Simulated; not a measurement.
[closo-2,10-CNB8]+ (CH₁₀B₈N⁺). Total charge 1; triplet. Geometry r2SCAN-D4/def2-SVP, that of the charge +1 singlet; atoms count from 1.

```xyz
20

B     0.443    1.082    0.989
C     0.648   -0.171   -1.153
B    -0.235    1.292   -0.717
B    -1.259    0.639    0.592
B    -0.118   -0.578    1.413
B    -1.057   -0.223   -1.045
B     1.440    1.073   -0.410
B     0.126   -1.485   -0.194
N    -1.247   -0.938    0.342
B     1.369   -0.419    0.437
H     0.652    1.869    1.864
H     1.059   -0.445   -2.131
H    -0.509    2.185   -1.463
H    -2.263    1.108    1.026
H    -0.225   -1.066    2.493
H    -1.802   -0.474   -1.937
H     2.378    1.674   -0.822
H     0.223   -2.635   -0.480
H    -2.045   -1.546    0.550
H     2.422   -0.943    0.647
```

At PBE0-D4/def2-TZVP a singlet of charge 1 lies 4.91 eV below the triplet at the same geometry.

(1) Estimate the Mulliken populations from the PBE0/def2-TZVP orbitals of the program.

(2) Where does the spin sit?

(3) And the Mayer bond orders between heavy atoms (over 0.3)?

Answers

(1) 
```tsv
atom	charge (e)	spin (α − β)
B1	-0.20	0.22
C2	-0.08	0.11
B3	-0.10	0.27
B4	-0.14	0.09
B5	-0.14	0.09
B6	-0.10	0.18
B7	0.10	0.41
B8	-0.10	0.18
N9	0.24	0.13
B10	-0.10	0.26
H11	0.11	-0.01
H12	0.23	-0.01
H13	0.15	0.05
H14	0.12	0.00
H15	0.12	0.00
H16	0.14	0.01
H17	0.15	-0.02
H18	0.14	0.01
H19	0.32	-0.01
H20	0.15	0.05
```
Mulliken values depend strongly on the basis.

(2) Summed by element: B 1.69, C 0.11, N 0.13, H 0.07, of 2 unpaired in all. Largest on single atoms: B7 0.41, B3 0.27, B10 0.26.

(3) B1–B3 0.47 (1.85 Å); B1–B4 0.63 (1.80 Å); B1–B5 0.63 (1.80 Å); B1–B7 0.53 (1.72 Å); B1–B10 0.47 (1.85 Å); C2–B3 0.48 (1.76 Å); C2–B6 0.63 (1.71 Å); C2–B7 0.58 (1.65 Å); C2–B8 0.63 (1.71 Å); C2–B10 0.48 (1.76 Å); B3–B4 0.57 (1.79 Å); B3–B6 0.56 (1.76 Å); B3–B7 0.54 (1.72 Å); B4–B5 0.34 (1.86 Å); B4–B6 0.44 (1.86 Å); B4–N9 0.63 (1.60 Å); B5–B8 0.44 (1.86 Å); B5–N9 0.63 (1.60 Å); B5–B10 0.57 (1.79 Å); B6–N9 0.66 (1.57 Å); B7–B10 0.54 (1.72 Å); B8–N9 0.66 (1.57 Å); B8–B10 0.56 (1.76 Å).
